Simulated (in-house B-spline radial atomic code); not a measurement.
# CAM-B3LYP excitations of Ts⁵⁺

Method: CAM-B3LYP. Computed with a B-spline radial code for spherical atoms: linear response of the closed shell [Rn] 5f14 6d10 7s2 with the functional's adiabatic kernel; scalar-relativistic (spin-free one-electron X2C), finite nucleus, no spin-orbit coupling, no double excitations, S, P, D and F terms only; shells from n = 5 respond. Only terms of natural parity with L up to 3 were computed.

The configuration is carried over from the isoelectronic series.

Spin-orbit coupling is strong here, so these LS terms don't match observed levels.

Command:
```bash
python run_td.py task.json out
```
Settings (radii: box in bohr, nucleus in fm):
```
Z                        117
electrons                112
configuration            [Rn] 5f14 6d10 7s2
hamiltonian              x2c
method                   camb3lyp
box_radius               16.35
rms_radius               6.1289
intervals                69
```

Time taken, with all properties: 8.8 s on 1 thread of Arm Neoverse N1, on a shared host.

The lowest states, in the order of their Tamm-Dancoff energies; the method's threshold (minus the highest occupied level) is 74.50 eV. Labels give the largest channel, * marks a mixed state, and oscillator strengths are full-response dipole values. Semilocal kernels can invert the small singlet-triplet splittings of Rydberg terms. Energies in eV:

```tsv
state	full response	Tamm-Dancoff	oscillator strength
7s → 7p 3P	21.452	21.517	-
7s → 7p 1P	23.943	24.196	1.37
6d → 7p 3P	30.76	30.80	-
6d → 7p 3F	30.94	30.98	-
6d → 7p 1F	31.63	31.64	-
6d → 7p 1P	32.86	33.03	1.65
7s → 8s 3S	38.92	38.92	-
7s → 6f 3F	39.03	39.07	-
7s → 8s 1S	?	?	-
7s → 7d 3D	40.08	40.08	-
7s → 6f 1F	40.22	40.25	-
7s → 7d 1D	40.52	40.52	-
7s → 8p 3P	46.74	46.76	-
7s → 8p 1P	?	?	?
6d → 6f 3P	47.88	47.91	-
6d → 8s 3D	48.35	48.35	-
```

Task: Where does 7s → 8s 1S lie?

Result: At 39.57 eV in full response, 39.60 eV in Tamm-Dancoff.

Task: Where does 7s → 8p 1P lie?

Result: At 46.98 eV in full response, 46.98 eV in Tamm-Dancoff, oscillator strength 0.0644.

Task: How large is the singlet-triplet splitting of 7s → 7p (P terms) in Tamm-Dancoff?

Result: 2.68 eV, from the unrounded values.

Task: What polarisabilities and dispersion coefficient does the method give?

Result: Dipole 5.872 bohr³, quadrupole 11.06 bohr⁵, C6 41.88 hartree·bohr⁶ for two such species.
